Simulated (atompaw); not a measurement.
## Building the PAW (atompaw) potential for Fr (Z = 87) (PBE, scalar-relativistic).

atompaw 4.2.0.5 input, output lines left out:

```
Fr 87
GGA-PBE scalarrelativistic loggrid 2001 logderivrange -3 5 201
7 7 6 4 0 0
7 0 0.5
7 1 0.5
6 2 0
0 0 0
c
c
c
c
c
c
v
c
c
c
c
v
v
c
c
c
v
c
2
3.00 2.50 2.20 1.60
y
0.8
n
n
y
0.3
n
custom polynom vanderbiltortho besselshape
3 1 ultrasoft
3.00
3.00
3.00
3.00
3.00
3.00
```

All-electron outer shells of the reference configuration (PBE, scalar-relativistic, ld1.x):

```json
{"shell": "5d", "level (eV)": "-58.39", "outermost node (bohr)": "0.47", "outermost maximum (bohr)": "0.90"}
{"shell": "6s", "level (eV)": "-29.22", "outermost node (bohr)": "0.88", "outermost maximum (bohr)": "1.58"}
{"shell": "6p", "level (eV)": "-12.95", "outermost node (bohr)": "1.01", "outermost maximum (bohr)": "1.93"}
{"shell": "7s", "level (eV)": "-2.58", "outermost node (bohr)": "2.12", "outermost maximum (bohr)": "4.47"}
{"shell": "7p", "level (eV)": "-0.97", "outermost node (bohr)": "2.79", "outermost maximum (bohr)": "7.09"}
{"shell": "6d", "level (eV)": "-0.64", "outermost node (bohr)": "1.28", "outermost maximum (bohr)": "4.04"}
```

(1) Estimate the cutoffs (Ry, on a coarse ladder) from which the occupation-weighted sum of valence levels, in a spherical-Bessel basis at the reference potential, stays within 10 and 1 mRy of its value at 400 Ry.

(2) Does the potential have ghost states?

(3) Is the overlap operator S = 1 + Σ q|β⟩⟨β| positive definite (Bessel basis up to 400 Ry)?

(4) Which valence shell sets the plane-wave cutoff?

## Answers

(1) 8 Ry and 12 Ry.

(2) Ghost states, extra bound levels that the all-electron valence spectrum of the same l lacks: s at -29.5 eV, s at -13.2 eV. A true bound ghost makes a file unfit for plane-wave use.

(3) Yes: its lowest eigenvalue is 0.27 (s channel).

(4) 6p: its level needs 8 Ry to come within 1 mRy, against 6 Ry for 7s.

The atompaw run behind this needed 72 s (wall time) on one thread (processor not recorded).
